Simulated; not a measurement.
All-electron atom: At67+ in [Ar] (the NIST ground configuration). All-electron calculation, Dirac Kohn-Sham, relativistic LDA (MacDonald-Vosko exchange, VWN5 correlation), spin-unpolarised, spherical densities, finite nucleus; Fermi nuclear charge, rms radius 5.5391 fm. Program: a radial shooting solver on a logarithmic mesh with Libxc functionals.

Spin-orbit splittings of the eigenvalues, e(l+1/2) - e(l-1/2), with zeta = 2 splitting/(2l+1) and mean radii in bohr:

| shell | occ. | splitting (eV) | zeta (eV) | <r> j=l-1/2 | <r> j=l+1/2 |
|---|---|---|---|---|---|
| 2p | 6 | 2602 | 1734 | 0.05176 | 0.06076 |
| 3p | 6 | 686.3 | 457.6 | 0.1457 | 0.1595 |

Run time: the run behind this needed 0.04 s of wall time on one thread (processor not recorded).
